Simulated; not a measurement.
C$_{3}$H$_{7}$O (SMILES C[C](C)O), doublet, geometry from GFN2-xTB.

The program was given this input:
Input:
```yaml
crystal:
  periodic: [false, false, false]
  atoms:
    - {symbol: C, position_ang: [1.30861165, -0.66808246, 0.05267166]}
    - {symbol: C, position_ang: [-0.00226890, -0.00591686, -0.17384347]}
    - {symbol: C, position_ang: [-1.27029302, -0.62710254, 0.29491680]}
    - {symbol: O, position_ang: [0.06023236, 1.37157344, -0.29096905]}
    - {symbol: H, position_ang: [1.53836213, -0.77241003, 1.12095110]}
    - {symbol: H, position_ang: [1.31221258, -1.66639962, -0.38308611]}
    - {symbol: H, position_ang: [2.09542902, -0.07348666, -0.40356032]}
    - {symbol: H, position_ang: [-2.13152788, -0.19910151, -0.22168556]}
    - {symbol: H, position_ang: [-1.42994138, -0.48737857, 1.37424529]}
    - {symbol: H, position_ang: [-1.24957241, -1.69737896, 0.10318956]}
    - {symbol: H, position_ang: [-0.83311926, 1.73017914, -0.30477162]}
basis:
  gaussian:
    orbitals: 6-31G*
magnetization: {spin_polarized: true, initial_magnetization: 1}
correlation: {method: ccsd_t, diis_vectors: 2}
```

**Question.** What coupled-cluster correlation energy (without the perturbative part) does CCSD(T)/6-31G* run with an electronic-structure code give?

**Answer.** -0.5949 Eh

**Question.** Give the number of basis functions at the level CCSD(T)/6-31G*.

**Answer.** 74

**Question.** Predict the total energy from CCSD(T)/6-31G*.

**Answer.** -193.1012 Eh

**Question.** Roughly what does it cost on one core?

**Answer.** roughly 28 core-seconds.
